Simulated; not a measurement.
One change: `CSC(=N)N` becomes `N=C(N)Br`.

PBE0-D4/def2-TZVP geometries, multiplicity 1. Each molecule was computed in one conformer, which needn't be the lowest.

Scalar relativity is left out up to krypton. Spin–orbit coupling is left out; it splits and shifts lone-pair levels of the heavy atoms by tenths of an eV.

```
                                          property  `CSC(=N)N`
size of the dipole moment (ωB97M-V/def2-TZVPP) / D        3.30
                 HOMO energy (PBE/def2-TZVPP) / eV       -5.47
           HOMO–LUMO gap (ωB97M-V/def2-TZVPP) / eV       10.92
               LUMO energy (B3LYP/def2-TZVPP) / eV        0.06
             HOMO energy (ωB97M-V/def2-TZVPP) / eV       -8.89
              HOMO–LUMO gap (PBE0/def2-TZVPP) / eV        7.04
```

**Question.** What does the change do to each property? (Best estimate.)

**Answer.** The calculation gave: 
```tsv
property	`N=C(N)Br`	shift
size of the dipole moment (ωB97M-V/def2-TZVPP) / D	3.89	0.59
HOMO energy (PBE/def2-TZVPP) / eV	-6.35	-0.88
HOMO–LUMO gap (ωB97M-V/def2-TZVPP) / eV	11.64	0.72
LUMO energy (B3LYP/def2-TZVPP) / eV	-0.43	-0.49
HOMO energy (ωB97M-V/def2-TZVPP) / eV	-9.91	-1.02
HOMO–LUMO gap (PBE0/def2-TZVPP) / eV	7.54	0.50
```

With PBE0 the HOMO falls by 0.96 eV and the LUMO falls by 0.46 eV, so the gap widens by about 0.50 eV. PBE moves the HOMO by -0.88 eV and ωB97M-V by -1.02 eV. Dipoles are sizes alone; their direction can turn.

B3LYP here is the variant with VWN-RPA as its local correlation; programs differ in this.

Positive LUMOs are unbound, so they and the gaps depend on the basis.

Wall times of runs on species here (7 to 11 atoms): PBE0-D4/def2-TZVPP single point (2 runs), 1.7 to 2.6 s each; B97M-V/def2-TZVPP single point, 4.7 s; wB97M-V/def2-TZVPP single point (2 runs), 6 to 10 s each; PBE0-D4/def2-TZVP relaxation (2 runs), 15 to 33 s each; PBE0-D4/def2-TZVP vibrational analysis, 52 s. They ran on 4 threads of Arm Neoverse V1 (where recorded). Some hosts were shared with other jobs. The program was a development build.
